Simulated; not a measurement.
A set of 12 reactions (ligand exchange), with CCSD(T)/CBS values in kJ/mol:

```
                                                            reaction     ΔE
                               `CN[AsH]O` + NH₃ → `N[AsH]O` + CH₃NH₂   12.1
           `CC[O][Ga]([CH3])[F]` + H–F → `[CH3][Ga]([F])[F]` + `CCO`  -19.8
                       `C[S][Cd][S]C` + HCl → `C[S][Cd][Cl]` + CH₃SH  -43.5
           `OB(O)[Se]C(F)(F)F` + CH₃OH → `COB(O)O` + `FC(F)(F)[SeH]`  -68.2
                        `BOB` + `[NH2][AlH2]` → `B[NH][AlH2]` + `BO`  -18.5
 `[NH]=[W](=[NH])([OH])[F]` + HCl → `[NH]=[W](=[NH])([F])[Cl]` + H₂O  -37.4
                  `C[SiH](C)[SnH3]` + HBr → `C[SiH](C)Br` + `[SnH4]`  -79.5
          `C[CH2][SbH][SiH3]` + `NCF` → `FCN[SiH3]` + `C[CH2][SbH2]`   -4.3
`[NH2][GeH2][O][SiH](N)Cl` + H–F → `N[SiH](F)Cl` + `[NH2][GeH2][OH]`   -6.4
          `C=CS[Si](Cl)(Cl)Cl` + CH₃OH → `CO[Si](Cl)(Cl)Cl` + `C=CS`  -58.4
             `[CH3][GaH][SiH2]S` + H–F → `[CH3][GaH][F]` + `[SiH3]S`  -87.0
       `C=N[SiH]([SiH3])Cl` + `CNC` → `CN(C)[SiH]([SiH3])Cl` + `C=N`  -16.6
```

Gas-phase electronic energies from the program, PBE0-D4/def2-TZVP geometries. CCSD(T)/CBS is the MP2 limit (def2-TZVPP, def2-QZVPP) plus CCSD(T) − MP2 in def2-TZVPP, frozen cores. This one scheme is used for every species. Functionals use def2-TZVPP. B3LYP here is the variant with VWN-RPA as its local correlation; programs differ in this. Elements past krypton have def2 core potentials. For As, Br, Cd, Ga, Ge, Sb, Se, Sn, W outer-core shells are correlated without core-valence functions, which leaves a few kJ/mol of doubt a bond. Scalar relativity is left out up to krypton. Each species was taken in one conformer, which may not be the lowest. Close contacts that the SMILES don't draw, and that count in the energies: S···Ga 2.84 Å in `[CH3][GaH][SiH2]S`.

Question: Give the mean, mean absolute and largest difference (level minus CCSD(T)/CBS, kJ/mol) for: r2SCAN-D4, PBE0-D4, B3LYP-D4, ωB97X-V, ωB97M-V, B2PLYP, B3LYP, HF/def2-TZVPP, SCS-MP2/def2-TZVPP, CCSD/def2-TZVPP, CCSD(T)/def2-TZVPP, HF/def2-QZVPP, HF/CBS(def2), MP2/CBS(def2). (Best estimate.)

Answer: Computed: 
```json
{"level": "r2SCAN-D4", "mean": "-1.5", "mean absolute": "3.8", "largest": "-10.4"}
{"level": "PBE0-D4", "mean": "1.8", "mean absolute": "4.7", "largest": "9.7"}
{"level": "B3LYP-D4", "mean": "-1.3", "mean absolute": "3.1", "largest": "-8.8"}
{"level": "ωB97X-V", "mean": "-4.0", "mean absolute": "6.3", "largest": "-17.2"}
{"level": "ωB97M-V", "mean": "-3.6", "mean absolute": "5.3", "largest": "-10.6"}
{"level": "B2PLYP", "mean": "-5.2", "mean absolute": "7.0", "largest": "-19.7"}
{"level": "B3LYP", "mean": "-6.6", "mean absolute": "10.4", "largest": "-23.5"}
{"level": "HF/def2-TZVPP", "mean": "-15.5", "mean absolute": "21.8", "largest": "-52.8"}
{"level": "SCS-MP2/def2-TZVPP", "mean": "-4.2", "mean absolute": "4.6", "largest": "-17.9"}
{"level": "CCSD/def2-TZVPP", "mean": "-3.7", "mean absolute": "4.9", "largest": "-11.5"}
{"level": "CCSD(T)/def2-TZVPP", "mean": "-1.5", "mean absolute": "2.8", "largest": "-5.3"}
{"level": "HF/def2-QZVPP", "mean": "-16.4", "mean absolute": "22.8", "largest": "-56.2"}
{"level": "HF/CBS(def2)", "mean": "-16.5", "mean absolute": "23.0", "largest": "-56.7"}
{"level": "MP2/CBS(def2)", "mean": "0.5", "mean absolute": "3.8", "largest": "-14.8"}
```

The largest T1 diagnostic in the set is 0.020, for `[NH]=[W](=[NH])([OH])[F]` (customary mark 0.02).

CCSD(T)/CBS is a level of theory with its own doubt, and the functionals carry their triple-zeta basis error, so these figures describe this set and don't rank the functionals.

Wall times of runs on species here (2 to 16 atoms): PBE0-D4/def2-TZVPP single point (44 runs), 0.15 to 13 s each on 2 to 8 threads, plus one NVIDIA H100 GPU for 6 of the runs; r2SCAN-D4/def2-TZVPP single point (44 runs), 0.45 to 10 s each on 2 to 8 threads, plus one NVIDIA H100 GPU for 6 of the runs; wB97X-V/def2-TZVPP single point (44 runs), 0.4 to 16 s each on 2 to 8 threads, plus one NVIDIA H100 GPU for 6 of the runs; PBE0-D4/def2-TZVP relaxation (44 runs), 0.65 s to 1.7 min each on 2 to 8 threads, plus one NVIDIA H100 GPU for 6 of the runs; CCSD(T)/def2-TZVPP single point (44 runs), 0.25 s to 15 min each on 2 to 8 threads, plus one NVIDIA H100 GPU for 7 of the runs; PBE0-D4/def2-TZVP vibrational analysis (35 runs), 0.8 s to 9.1 min each on 2 to 8 threads. They ran on various AMD EPYC, Arm Neoverse and Intel Xeon processors (where recorded). Some hosts and some GPUs were shared, and the program was a development build.
